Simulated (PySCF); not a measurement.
A calculated (PBE, PySCF 2.14, aug-cc-pVDZ-X2C, the spin-free X2C one-electron Hamiltonian (Gaussian nucleus)) atom or ion has these occupied shells.

```json
{"shell": "1s α", "electrons": "1", "orbital energy (eV)": "-103672.7", "rms radius, mean of both spins (bohr)": "0.0163"}
{"shell": "1s β", "electrons": "1", "orbital energy (eV)": "-103672.7", "rms radius, mean of both spins (bohr)": "0.0163"}
{"shell": "2s α", "electrons": "1", "orbital energy (eV)": "-19052.5", "rms radius, mean of both spins (bohr)": "0.0661"}
{"shell": "2s β", "electrons": "1", "orbital energy (eV)": "-19052.5", "rms radius, mean of both spins (bohr)": "0.0661"}
{"shell": "2p α", "electrons": "3", "orbital energy (eV)": "-16173.5", "rms radius, mean of both spins (bohr)": "0.0617"}
{"shell": "2p β", "electrons": "3", "orbital energy (eV)": "-16173.5", "rms radius, mean of both spins (bohr)": "0.0617"}
{"shell": "3s α", "electrons": "1", "orbital energy (eV)": "-4731.4", "rms radius, mean of both spins (bohr)": "0.169"}
{"shell": "3s β", "electrons": "1", "orbital energy (eV)": "-4731.4", "rms radius, mean of both spins (bohr)": "0.169"}
{"shell": "3p α", "electrons": "3", "orbital energy (eV)": "-3917.6", "rms radius, mean of both spins (bohr)": "0.173"}
{"shell": "3p β", "electrons": "3", "orbital energy (eV)": "-3917.6", "rms radius, mean of both spins (bohr)": "0.173"}
{"shell": "3d α", "electrons": "5", "orbital energy (eV)": "-3112.1", "rms radius, mean of both spins (bohr)": "0.158"}
{"shell": "3d β", "electrons": "5", "orbital energy (eV)": "-3112.1", "rms radius, mean of both spins (bohr)": "0.158"}
{"shell": "4s α", "electrons": "1", "orbital energy (eV)": "-1165.0", "rms radius, mean of both spins (bohr)": "0.365"}
{"shell": "4s β", "electrons": "1", "orbital energy (eV)": "-1164.9", "rms radius, mean of both spins (bohr)": "0.365"}
{"shell": "4p α", "electrons": "3", "orbital energy (eV)": "-896.69", "rms radius, mean of both spins (bohr)": "0.391"}
{"shell": "4p β", "electrons": "3", "orbital energy (eV)": "-896.68", "rms radius, mean of both spins (bohr)": "0.391"}
{"shell": "4d α", "electrons": "5", "orbital energy (eV)": "-595.88", "rms radius, mean of both spins (bohr)": "0.412"}
{"shell": "4d β", "electrons": "5", "orbital energy (eV)": "-595.87", "rms radius, mean of both spins (bohr)": "0.412"}
{"shell": "4f α", "electrons": "7", "orbital energy (eV)": "-277.36", "rms radius, mean of both spins (bohr)": "0.420"}
{"shell": "4f β", "electrons": "7", "orbital energy (eV)": "-277.35", "rms radius, mean of both spins (bohr)": "0.420"}
{"shell": "5s α", "electrons": "1", "orbital energy (eV)": "-247.07", "rms radius, mean of both spins (bohr)": "0.777"}
{"shell": "5s β", "electrons": "1", "orbital energy (eV)": "-247.06", "rms radius, mean of both spins (bohr)": "0.777"}
{"shell": "5p α", "electrons": "3", "orbital energy (eV)": "-166.45", "rms radius, mean of both spins (bohr)": "0.873"}
{"shell": "5p β", "electrons": "3", "orbital energy (eV)": "-166.44", "rms radius, mean of both spins (bohr)": "0.873"}
{"shell": "5d α", "electrons": "5", "orbital energy (eV)": "-75.028", "rms radius, mean of both spins (bohr)": "1.06"}
{"shell": "5d β", "electrons": "5", "orbital energy (eV)": "-75.004", "rms radius, mean of both spins (bohr)": "1.06"}
{"shell": "6s α", "electrons": "1", "orbital energy (eV)": "-40.660", "rms radius, mean of both spins (bohr)": "1.79"}
{"shell": "6s β", "electrons": "1", "orbital energy (eV)": "-40.595", "rms radius, mean of both spins (bohr)": "1.79"}
{"shell": "6p α", "electrons": "3", "orbital energy (eV)": "-22.587", "rms radius, mean of both spins (bohr)": "2.20"}
{"shell": "6p β", "electrons": "3", "orbital energy (eV)": "-22.447", "rms radius, mean of both spins (bohr)": "2.20"}
{"shell": "7s α", "electrons": "1", "orbital energy (eV)": "-7.982", "rms radius, mean of both spins (bohr)": "4.62"}
```

Problem. Name the element and its charge.

Solution. Ra⁺ (radium, charge +1), in [Rn] 7s1, 2S determinant.
